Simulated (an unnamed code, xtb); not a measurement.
## C4H7BN2: 5 structures ranked

5 gas-phase structures of C4H7BN2, from a drawn sample of its isomers (lower ones may exist). Each was relaxed with GFN2-xTB:

A. `Bc1c[nH]cc1N`, a singlet
B. `Bc1[nH]ccc1N`, a singlet
C. `Bc1cccn1N`, a singlet
D. `Bc1cc(N)c[nH]1`, a singlet
E. `Bn1ccc(N)c1`, a singlet

Problem. Which do you expect lowest at r2SCAN-D4/def2-SVP//GFN2-xTB, and how would the others follow?

Solution. Calculated order at r2SCAN-D4/def2-SVP//GFN2-xTB: E (0.0), B (6.3), D (12.3), A (14.2), C (36.1) kcal/mol.

Energies above the lowest of each column, in kcal/mol; the last columns are at r2SCAN-D4/def2-SVP geometries and were run for some of them only (a dash: not run or not comparable):

```
structure  GFN2-xTB  HF/STO-3G  r2SCAN-D4/def2-SVP//GFN2-xTB  r2SCAN-D4/def2-SVP  CCSD(T)/def2-SVP + ΔMP2/def2-TZVPP
        E       0.0        0.0                           0.0                 0.0                                 0.0
        B      16.5       20.2                           6.3                 6.5                                11.4
        D      20.4       24.9                          12.3                12.5                                15.8
        A      22.8       25.9                          14.2                14.3                                17.2
        C      36.2       40.3                          36.1                   –                                   –
```

Every level run on E puts it lowest or level with the lowest. Flexible structures stand in one conformer each, not always the lowest. Frequencies (GFN2-xTB) were run for A, B, D, E alone. ΔMP2 is the change of the MP2 energy from the smaller to the larger basis.

Over these structures GFN2-xTB departs from r2SCAN-D4/def2-SVP//GFN2-xTB by 4.3 kcal/mol on average once a common shift is removed. The r2SCAN-D4/def2-SVP//GFN2-xTB energy: about 3.3 s on a shared host (unnamed code, xtb 6.7.1).

Hardware for the timed runs behind this: 2 threads of Arm Neoverse V2. The machines were shared, and the unnamed code was a development build.
